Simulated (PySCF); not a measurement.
Lowest singlet excitation (eV) of eight silicon and germanium compounds: TDA-PBE beside TDA-LC-ωPBE, computed with PySCF for isolated molecules in the bases named; differences from unrounded values. The eight are the first of their class met in an unordered collection, after screening for sound electronic states; none was chosen by its value. Each molecule has one DFT geometry for both levels.

```json
[
 {"molecule": "Ge(OH)2(SH)2 (GeH4O2S2), SMILES [OH][Ge]([OH])([SH])[SH]", "basis": "def2-SVPD", "TDA-LC-ωPBE": "6.06", "TDA-PBE": "4.84", "difference": "-1.23"},
 {"molecule": "Si(All)(F)2(H) (C3H6F2Si), SMILES C=CC[SiH](F)F", "basis": "def2-SVPD", "TDA-LC-ωPBE": "7.44", "TDA-PBE": "6.27", "difference": "-1.18"},
 {"molecule": "FH5OSi3, SMILES O1[SiH2][SiH]([SiH2]1)F", "basis": "def2-SVPD", "TDA-LC-ωPBE": "5.06", "TDA-PBE": "4.50", "difference": "-0.57"},
 {"molecule": "C3H6FNSi, SMILES FC1=CCN1[SiH3]", "basis": "def2-SVPD", "TDA-LC-ωPBE": "6.33", "TDA-PBE": "4.63", "difference": "-1.70"},
 {"molecule": "C2H6F2Si, SMILES C[Si@H](F)CF", "basis": "def2-SVPD", "TDA-LC-ωPBE": "8.17", "TDA-PBE": "6.85", "difference": "-1.32"},
 {"molecule": "SiHBr3, SMILES Br[SiH](Br)Br", "basis": "def2-SVPD", "TDA-LC-ωPBE": "6.53", "TDA-PBE": "5.15", "difference": "-1.38"},
 {"molecule": "Cl2FH3Si2, SMILES F[SiH2][SiH](Cl)Cl", "basis": "def2-SVPD", "TDA-LC-ωPBE": "6.41", "TDA-PBE": "5.35", "difference": "-1.05"},
 {"molecule": "C2H6F2Si, SMILES C[C@@H](F)[SiH2]F", "basis": "def2-SVPD", "TDA-LC-ωPBE": "7.80", "TDA-PBE": "6.33", "difference": "-1.47"}
]
```

TDA-PBE lies below TDA-LC-ωPBE in 8 and above it in 0 of the eight; the mean signed difference is -1.24 and the largest -1.70 eV.
